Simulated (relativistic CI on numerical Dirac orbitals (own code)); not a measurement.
**Fm³⁺ (5f11) in a crystal field**

Calculated by Dirac-Coulomb-Breit CI, KLI orbitals optimised for each configuration, QED by a radiative potential, valence Slater integrals scaled by 0.8, one configuration in a parametric crystal field (own radial code).

Field parameters in Wybourne normalisation; cubic f-shell fields have B⁴₄ = √(5/14) B⁴₀ and B⁶₄ = −√(7/2) B⁶₀. The field is a parameter set, without covalency.

S and J are read from ⟨S²⟩ = S(S + 1) and ⟨J²⟩ = J(J + 1) of each level; they are not fictitious spins.

D3h, B20 = 1590, B40 = -1890, B60 = -1090, B66 = 1040 cm⁻¹, the lowest 10 levels:

| E (cm⁻¹) | Degeneracy | S | J |
| --- | --- | --- | --- |
| 0.0 | 2 | 1.42 | 7.50 |
| 78.9 | 2 | 1.42 | 7.50 |
| 157 | 2 | 1.42 | 7.50 |
| 350 | 2 | 1.42 | 7.50 |
| 396 | 2 | 1.42 | 7.50 |
| 507 | 2 | 1.42 | 7.50 |
| 697 | 2 | 1.42 | 7.50 |
| 814 | 2 | 1.42 | 7.50 |
| 8870 | 2 | 1.00 | 4.51 |
| 9037 | 2 | 0.99 | 4.55 |

Principal g values of the ground doublet: 0.07, 8.69, 8.69.

D3d, B20 = 1760, B40 = -600, B43 = 3630, B60 = -340, B63 = 350, B66 = 10 cm⁻¹, the lowest 10 levels:

```csv
E (cm⁻¹),Degeneracy,Irrep,S,J
0.0,2,Γ4,1.41,7.49
26.7,2,Γ5+Γ6,1.41,7.49
85.0,2,Γ4,1.41,7.49
382,2,Γ4,1.42,7.50
442,2,Γ5+Γ6,1.42,7.49
799,2,Γ4,1.42,7.49
835,2,Γ5+Γ6,1.42,7.49
911,2,Γ4,1.42,7.49
8909,2,Γ5+Γ6,1.00,4.53
9102,2,Γ4,1.00,4.53
```

Principal g values of the ground doublet: 1.93, 8.58, 8.58.

Oh, B40 = -4050, B60 = -420 cm⁻¹, the lowest 16 levels:

```tsv
E (cm⁻¹)	Degeneracy	Irrep	S	J
0.0	4	Γ8	1.42	7.49
93.8	2	Γ6	1.42	7.50
654	4	Γ8	1.42	7.49
742	2	Γ7	1.42	7.50
831	4	Γ8	1.42	7.49
9120	4	Γ8	0.99	4.50
9248	2	Γ6	1.00	4.50
9444	4	Γ8	1.00	4.53
10833	2	Γ6	1.02	5.50
10969	4	Γ8	1.02	5.50
11304	2	Γ7	1.04	5.55
11453	4	Γ8	1.03	5.51
12908	2	Γ7	1.47	6.49
12939	4	Γ8	1.47	6.48
13417	4	Γ8	1.45	6.39
13433	2	Γ7	1.45	6.45
```

D3d, B20 = -1910, B40 = -3320, B43 = -1660, B60 = 560, B63 = -310, B66 = 1470 cm⁻¹, the lowest 10 levels:

```json
{"E (cm⁻¹)": "0.0", "Degeneracy": "2", "Irrep": "Γ5+Γ6", "S": "1.41", "J": "7.50"}
{"E (cm⁻¹)": "271", "Degeneracy": "2", "Irrep": "Γ4", "S": "1.42", "J": "7.50"}
{"E (cm⁻¹)": "426", "Degeneracy": "2", "Irrep": "Γ4", "S": "1.42", "J": "7.49"}
{"E (cm⁻¹)": "437", "Degeneracy": "2", "Irrep": "Γ5+Γ6", "S": "1.42", "J": "7.49"}
{"E (cm⁻¹)": "516", "Degeneracy": "2", "Irrep": "Γ4", "S": "1.42", "J": "7.49"}
{"E (cm⁻¹)": "917", "Degeneracy": "2", "Irrep": "Γ4", "S": "1.42", "J": "7.50"}
{"E (cm⁻¹)": "1047", "Degeneracy": "2", "Irrep": "Γ5+Γ6", "S": "1.42", "J": "7.49"}
{"E (cm⁻¹)": "1106", "Degeneracy": "2", "Irrep": "Γ4", "S": "1.41", "J": "7.49"}
{"E (cm⁻¹)": "9104", "Degeneracy": "2", "Irrep": "Γ4", "S": "1.00", "J": "4.53"}
{"E (cm⁻¹)": "9207", "Degeneracy": "2", "Irrep": "Γ5+Γ6", "S": "1.00", "J": "4.52"}
```

Principal g values of the ground doublet: 0.00, 0.00, 17.25.

D3d, B20 = -2680, B40 = -300, B43 = 1540, B60 = -250, B63 = 1460, B66 = 920 cm⁻¹, the lowest 16 levels:

```csv
E (cm⁻¹),Degeneracy,Irrep,S,J
0.0,2,Γ5+Γ6,1.42,7.50
232,2,Γ4,1.42,7.50
523,2,Γ4,1.42,7.50
770,2,Γ5+Γ6,1.42,7.50
825,2,Γ4,1.42,7.50
1014,2,Γ4,1.42,7.49
1044,2,Γ5+Γ6,1.42,7.49
1086,2,Γ4,1.42,7.49
9178,2,Γ5+Γ6,1.00,4.54
9193,2,Γ4,1.00,4.52
9333,2,Γ4,1.01,4.53
9545,2,Γ4,1.00,4.57
9785,2,Γ5+Γ6,1.00,4.56
11327,2,Γ4,1.03,5.49
11349,2,Γ5+Γ6,1.02,5.48
11369,2,Γ4,1.02,5.50
```

Principal g values of the ground doublet: 0.00, 0.00, 15.94.

The next free-ion level lies 8806 cm⁻¹ above the lowest; the field splits the ground level into components whose J stays near 15/2 as long as their spread is small against that gap.

Levels of this model without a field, named by their leading LS term (the scale mimics covalency, so terms lie below those of the real free ion): 4I°_15/2 0, 2G°_9/2 8806, 2H°_11/2 10740, 4I°_13/2 12697, 2P°_3/2 13890, 4I°_9/2 19990, 2D°_5/2 21214, 4G°_11/2 22269 cm⁻¹.
